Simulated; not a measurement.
Values are calculated unless marked as measured or tabulated.
Ionisation ladder of rutherfordium, from Rf to Rf5+. Each ion is in the ground configuration listed by NIST, and IE = E(next ion) - E(this ion). Level of theory: scalar-relativistic Kohn-Sham, r2SCAN, spin-polarised, spherical densities, finite nucleus; open shells are filled with parallel spins first (spin-orbit coupling, left out, can overturn this in heavy ions); meta-GGA in the generalised Kohn-Sham scheme; Fermi nuclear charge, rms radius 5.95 fm (estimated from 0.836 A^(1/3) + 0.57 fm) (a radial shooting solver on a logarithmic mesh with Libxc functionals).

| species | configuration | IE, Delta-SCF (eV) | <r> HOMO (bohr) | IE, NIST (eV) | kind | error (eV) |
|---|---|---|---|---|---|---|
| Rf | [Rn] 5f14 6d2 7s2 | 5.970 | 2.75 | 6.02 | theory | -0.050 |
| Rf+ | [Rn] 5f14 6d1 7s2 | 13.788 | 2.42 | 14.35 | theory | -0.562 |
| Rf2+ | [Rn] 5f14 7s2 | 23.409 | 2.85 | 23.84 | theory | -0.431 |
| Rf3+ | [Rn] 5f14 7s1 | 31.713 | 2.71 | 31.87 | theory | -0.157 |
| Rf4+ | [Rn] 5f14 | 65.929 | 0.928 | 64 | theory | +1.929 |
| Rf5+ | [Rn] 5f13 | 85.189 | 0.905 | 77 | theory | +8.189 |

Reference values: NIST Atomic Spectra Database (exp. = measured, semi-emp. = semi-empirical, theory = theoretical value adopted there). The ionisation energy per charge of the ion left behind rises most, in proportion, at Rf4+ ([Rn] 5f14), from 7.928 to 13.186 eV. Open shells are spherical and high-spin; term and fine-structure splittings are not resolved. Spin-orbit splitting is averaged out at the scalar-relativistic level.

Timing: 7 timed runs behind this took 0.37 to 5.5 s of wall time each (median 0.41 s), on one thread (processor not recorded).
